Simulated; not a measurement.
Reactions of CH8O4Si2, SMILES `C[SiH](O)O[SiH](O)O`.

Isolated molecules relaxed with PBE0-D4/def2-TZVP; ΔE leaves out vibrations. CCSD(T)/CBS adds triple-zeta CCSD(T) − MP2 to the extrapolated MP2 energy (def2 sets, frozen cores). This one scheme is used for every species. Functionals use def2-TZVPP. For Br, Ge, Na outer-core shells are correlated without core-valence functions, which leaves a few kJ/mol of doubt a bond. Scalar relativity is left out up to krypton. One conformer a species, not always the lowest.

| reaction | PBE-D4 (kcal/mol) | CCSD/CBS(def2) (kcal/mol) | r2SCAN-D4 (kcal/mol) |
| --- | --- | --- | --- |
| `C[SiH](O)O[SiH](O)O` + `N[Si](O)(F)F` → `C[SiH](N)O` + `O[SiH](O)O[Si](O)(F)F` | 2.0 | 1.9 | 2.2 |
| `C[SiH](O)O[SiH](O)O` + `C=C(O)NC` → `C[SiH](O)O[Si](C)(O)O` + `C=C(N)O` | -16.2 | -16.4 | -16.9 |
| `C[SiH](O)O[SiH](O)O` + `[OH][GeH2][OH]` → `[OH][GeH2][O][SiH](O)O` + `C[SiH](O)O` | -0.7 | -0.7 | -0.6 |
| `C[SiH](O)O[SiH](O)O` + `C[SiH](O)Br` → `C[SiH](O)O[SiH2]O` + `C[Si](O)(O)Br` | 1.2 | 2.0 | 1.5 |
| `C[SiH](O)O[SiH](O)O` + `[Na][Cl]` → `O[SiH](O)O[SiH](O)Cl` + `[CH3][Na]` | 37.1 | 43.8 | 43.0 |
| `C[SiH](O)O[SiH](O)O` + `FC[SiH3]` → `CC(F)[SiH3]` + `O[SiH2]O[SiH](O)O` | 10.3 | 10.0 | 10.9 |
| `C[SiH](O)O[SiH](O)O` + `CN[Si](F)(F)F` → `O[SiH](O)N[Si](F)(F)F` + `CO[SiH](C)O` | 16.5 | 18.9 | 17.7 |
| `C[SiH](O)O[SiH](O)O` + `OC=S` → `COC=S` + `O[SiH2]O[SiH](O)O` | 23.0 | 23.1 | 23.5 |
| `C[SiH](O)O[SiH](O)O` + NH₃ → `C[SiH](N)O` + `O[SiH](O)O` | 16.3 | 17.8 | 17.9 |
| `C[SiH](O)O[SiH](O)O` + `CC[SiH](O)F` → `CC[SiH](O)O` + `C[Si@H](O)O[Si@@H](O)F` | -0.4 | 0.0 | 0.0 |

Q: Give the CCSD(T)/CBS values in the same order. (An estimate is asked.)

A: Computed: 1.9, -16.3, -0.8, 1.8, 42.5, 10.0, 18.6, 23.1, 17.8, -0.2 kcal/mol.

Largest T1 diagnostic: 0.018, for `OC=S`.

Wall times of runs on species here (2 to 18 atoms): PBE-D4/def2-TZVPP single point (29 runs), 0.5 to 16 s each on 2 to 4 threads, plus one NVIDIA H100 GPU for 10 of the runs; PBE0-D4/def2-TZVP vibrational analysis (20 runs), 4.3 s to 4.2 min each on 2 to 4 threads, plus one NVIDIA H100 GPU for 2 of the runs. They ran on various AMD EPYC, Arm Neoverse and Intel Xeon processors (where recorded). Some hosts and some GPUs were shared, so the times are rough. The program was a development build.
